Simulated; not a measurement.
Problem. Valence configurations of U (all share [Rn]). All-electron calculation, non-relativistic Kohn-Sham, PBE, spin-unpolarised, spherical densities, point nucleus; relativity is left out, which matters for an element this heavy. Program: a radial shooting solver on a logarithmic mesh with Libxc functionals. Order these by energy: 5f4 6d1 7s1; 5f3 6d1 7s2; 5f3.5 7s1.5 7p1; 5f2 6d2 7s2; 5f3.5 6d1 7s1.5; 5f3 6d1 7s1 7p1; 5f3 6d3; 5f3 6d2 7s1; 5f3 7s2 7p1; 5f4 7s2.

Solution. From the lowest, in eV above it: 5f4 7s2 0.000; 5f4 6d1 7s1 0.598; 5f3.5 6d1 7s1.5 2.083; 5f3.5 7s1.5 7p1 4.140; 5f3 6d2 7s1 4.638; 5f3 6d1 7s2 4.690; 5f3 6d3 5.067; 5f3 6d1 7s1 7p1 6.734; 5f3 7s2 7p1 7.627; 5f2 6d2 7s2 12.193. NIST lists [Rn] 5f3 6d1 7s2 as the ground configuration; this level of theory puts 5f4 7s2 lower, by 4.690 eV. The energies are those of spherical spin-averaged densities, not of single terms. Relativity is left out, which favours d and f over s occupation in heavy atoms.

Run times: 10 timed runs behind this took 0.19 to 0.22 s of wall time each (median 0.21 s), on one thread (processor not recorded).
